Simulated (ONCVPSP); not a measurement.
# In (Z = 49): ONCV pseudisation with LDA (Perdew-Wang 92), scalar-relativistic reference atom.

ONCVPSP 4.0.1 was run on this input:

```
# ATOM AND REFERENCE CONFIGURATION
# atsym  z   nc   nv     iexc    psfile
  In 49.00    6    5  -001012      upf
#
#   n    l    f
    1    0    2.00
    2    0    2.00
    2    1    6.00
    3    0    2.00
    3    1    6.00
    3    2   10.00
    4    0    2.00
    4    1    6.00
    4    2   10.00
    5    0    2.00
    5    1    1.00
#
# PSEUDOPOTENTIAL AND OPTIMIZATION
# lmax
    2
#
#   l,   rc,      ep,       ncon, nbas, qcut
    0    0.40    0.00    4    7   23.50
    1    1.35    0.00    3    6    8.30
    2    1.30    0.00    4    9   10.30
#
# LOCAL POTENTIAL
# lloc, lpopt,  rc(5),   dvloc0
    4    3    0.30    2.00
#
# VANDERBILT-KLEINMAN-BYLANDER PROJECTORs
# l, nproj, debl
    0    3    3.00
    1    2    2.40
    2    2    1.50
#
# MODEL CORE CHARGE
# icmod, fcfact, rcfact
    3    4.50    1.40
#
# LOG DERIVATIVE ANALYSIS
# epsh1, epsh2, depsh
   -6.00    5.00    0.04
#
# OUTPUT GRID
# rlmax, drl
    6.00    0.01
#
# TEST CONFIGURATIONS
# ncnf
    4
# nvcnf
#   n    l    f
    5
    4    0    2.00
    4    1    6.00
    4    2   10.00
    5    0    2.00
    5    1    0.00
#
    5
    4    0    2.00
    4    1    6.00
    4    2   10.00
    5    0    1.00
    5    1    0.00
#
    5
    4    0    2.00
    4    1    6.00
    4    2   10.00
    5    0    0.00
    5    1    0.00
#
    5
    4    0    2.00
    4    1    6.00
    4    2    9.00
    5    0    0.00
    5    1    0.00
#
```

Command:

```bash
oncvpsp.x < In.dat > In.out
```

The program printed (shortened: citation, most of the input echo, consistency checks and plot data are left out):

```
ONCVPSP  (Optimized Norm-Conservinng Vanderbilt PSeudopotential)
scalar-relativistic version 4.0.1

#   n    l    f        energy (Ha)
    1    0    2.00    -1.0187332E+03
    2    0    2.00    -1.5256709E+02
    2    1    6.00    -1.3702277E+02
    3    0    2.00    -2.8931181E+01
    3    1    6.00    -2.3840476E+01
    3    2   10.00    -1.5912643E+01
    4    0    2.00    -4.3903327E+00
    4    1    6.00    -2.8683547E+00
    4    2   10.00    -6.8785574E-01
    5    0    2.00    -3.1170944E-01
    5    1    1.00    -9.9150108E-02

Reference configufation results
  iterations    23
  all-electron total energy (Ha)   -5.87644709D+03

Begin loop to  construct optimized pseudo wave functions
and semi-local pseudopoentials for all angular momenta

   Wellstate for l =  0  n =  6
     eigenvalue =   2.6883
     asymptotic potential =   3.1883
     half-point radius =  2.1835

Calculating optimized projector #   1

 for l=   0

    Fraction of norm inside rc  0.082321
    Optimizing pswf for qcut=  23.53 a_B^-1,  ecut= 276.80 Ha
    Residual kinetic energy error=  6.42D+01 Ha
 ERROR pspot:  first pseudo wave function has node,          program will stop
 ERROR pspot: try changing psp parameters for this l
```

The run stopped because the optimised pseudo-wave of the first projector has a node, so the radial equation cannot be inverted for a potential.

The run took about 0.57 s on one core of a shared server CPU.
